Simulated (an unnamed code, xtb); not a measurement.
One start relaxed at several levels (xtb for GFN2-xTB, else the unnamed code in def2-TZVP; the unnamed code runs restricted): C2H6F2Si (intended: SMILES C[SiH2]C(F)F), torsions set: C1-Si2-C3-F4 = 120 deg, H6-C1-Si2-C3 = 120 deg.

```xyz
11

C     -0.1088     0.2495     1.5672
Si    -0.1828     0.6654    -0.2515
C      0.2688    -0.8392    -1.2610
F     -0.7878    -1.1771    -2.0844
F      1.3823    -0.5619    -2.0303
H      0.6351     0.9038     2.0663
H      0.1897    -0.8116     1.6911
H     -1.1072     0.4087     2.0240
H      0.7640     1.7519    -0.5428
H     -1.5449     1.0963    -0.5988
H      0.4919    -1.6860    -0.5801
```
Charge 0, spin multiplicity 1.

The start has about Cs symmetry, which a relaxation tends to keep; saddle points are then followed down their imaginary modes, and whether a run stops on one can hang on numerical noise. Bonds are judged by distance (1.2 times the sum of covalent radii, 1.32 for bridging hydrogen, 1.5 where pieces are held stiffly; atoms across a flat four-ring of two O, N, S or halogen bridges, and doubly bridged s-block atoms, are not joined).

```json
[
 {"level": "GFN2-xTB", "first stationary point": "saddle of order 2, 137i, 42i cm⁻¹", "lowering from it (kcal/mol)": "1.7", "final structure": "same bonds", "point group": "C1", "C–F bonds (Å)": "1.364 to 1.365", "C–Si bonds (Å)": "1.893 to 1.941", "C–H bonds (Å)": "1.086 to 1.100", "lowest mode (cm⁻¹)": "41", "rough cost (core-s, shared machine)": "-"},
 {"level": "PBE", "first stationary point": "saddle of order 2, 157i, 62i cm⁻¹", "lowering from it (kcal/mol)": "3.1", "final structure": "same bonds", "point group": "C1", "C–F bonds (Å)": "1.386 to 1.391", "C–Si bonds (Å)": "1.877 to 1.933", "C–H bonds (Å)": "1.099 to 1.106", "lowest mode (cm⁻¹)": "59", "rough cost (core-s, shared machine)": "500"},
 {"level": "PBE0", "first stationary point": "saddle of order 2, 164i, 64i cm⁻¹", "lowering from it (kcal/mol)": "3.3", "final structure": "same bonds", "point group": "C1", "C–F bonds (Å)": "1.366 to 1.370", "C–Si bonds (Å)": "1.865 to 1.922", "C–H bonds (Å)": "1.092 to 1.097", "lowest mode (cm⁻¹)": "61", "rough cost (core-s, shared machine)": "700"}
]
```

PBE: Another start of this set ends 0.39 kcal/mol lower at this level (same bonds; that end against this one: another conformation, C–Si–C–F torsions 59° against 58/176°; Cs).
PBE0: Another start of this set ends 0.40 kcal/mol lower at this level (same bonds; that end against this one: another conformation, C–Si–C–F torsions 59° against 58/176°; Cs).
